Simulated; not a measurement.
Results of a calculation; reference values are marked as such.
Correlation energies from several functionals, in hartree. Species: Cs4+ [Kr] 4d10 5s2 5p3; C2+ [He] 2s2; Zn+ [Ar] 3d10 4s1; Pb2+ [Hg]. Level of theory: non-relativistic Kohn-Sham, PBE, spin-polarised, spherical densities, point nucleus (a radial shooting solver on a logarithmic mesh with Libxc functionals). Every spin shell is full or empty, so the densities are truly spherical. Functionals are evaluated on that one density, not self-consistently.

| functional | Cs4+ | C2+ | Zn+ | Pb2+ |
|---|---|---|---|---|
| PW92 | -5.0575 | -0.27400 | -2.6072 | -8.4609 |
| PZ | -5.0545 | -0.27374 | -2.6023 | -8.4685 |
| PBE | -2.8091 | -0.095957 | -1.3756 | -4.9801 |
| PBEsol | -3.1782 | -0.11808 | -1.5761 | -5.5713 |
| PW91 | -3.0426 | -0.10874 | -1.4945 | -5.3433 |
| AM05 | -4.7222 | -0.24033 | -2.4022 | -7.9778 |
| OP (B88) | -2.5666 | -0.12166 | -1.3488 | -4.3140 |
| TPSS | -2.8096 | -0.097704 | -1.3778 | -4.9785 |
| Tao-Mo | -2.7182 | -0.074511 | -1.3119 | -4.8715 |

Run times: 4 timed runs behind this took 0.13 to 0.43 s of wall time each, on one thread (processor not recorded).
